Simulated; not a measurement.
PBE against PBE0 for Ta(O)F3, multiplicity 3. Each level is taken at its own relaxed geometries (where no basis is named, def2-TZVP with def2 ECPs; DFT functionals carry a dispersion term only where D3 is named).

The structure compared is the lowest at PBE0 among those that both levels reach and that pass the checks made (modes over 15 cm⁻¹, clear bonding, no singlet with degenerate open orbitals and, where defined, T1 under 0.022 for singlets or 0.03 for open shells and <S²> within 0.1 of the pure value). Its geometry at PBE0:

```xyz
5

Ta    -0.0575    -0.0300     0.0681
O      0.5587     0.8240    -1.5674
F      0.6087    -0.9955     1.5253
F     -0.8108    -1.4277    -0.9087
F     -0.2992     1.6291     0.8828
```
Charge 0, spin multiplicity 3.

| quantity | PBE | PBE0 | PBE − PBE0 |
|---|---|---|---|
| mean F–Ta bond (Å) | 1.885 | 1.866 | +0.019 |
| mean O–Ta bond (Å) | 1.943 | 1.945 | -0.002 |
| highest mode (cm⁻¹) | 676 | 704 | -28 |
| harmonic zero-point energy (kcal/mol) | 4.66 | 4.93 | -0.27 |

The ab initio and DFT runs are unrestricted. Only some starts were tried; other isomers or loose complexes may lie lower. Modes are matched by rank, not by symmetry. 

PBE0 is itself an approximate functional, so these are differences between two approximations. Differences are taken before rounding.
Like structures have the same bonds, angles within 12° and torsions within 30°; open shells and d-metal species must also agree within 0.045 Å and 12 % in the top mode, and such a diatomic may not be both longer by over 0.015 Å and stiffer by over 3 % at one level, to screen out the grossest mismatches of electronic state.
Spin–orbit coupling is left out, which matters for heavy atoms. The multiplicity was held at 3; other spin states were not compared, and one may lie lower.
Bonds are judged by distance (1.2 times the sum of covalent radii, 1.32 for bridging hydrogen, 1.5 where pieces are held stiffly; atoms across a flat four-ring of two O, N, S or halogen bridges, and doubly bridged s-block atoms, are not joined).
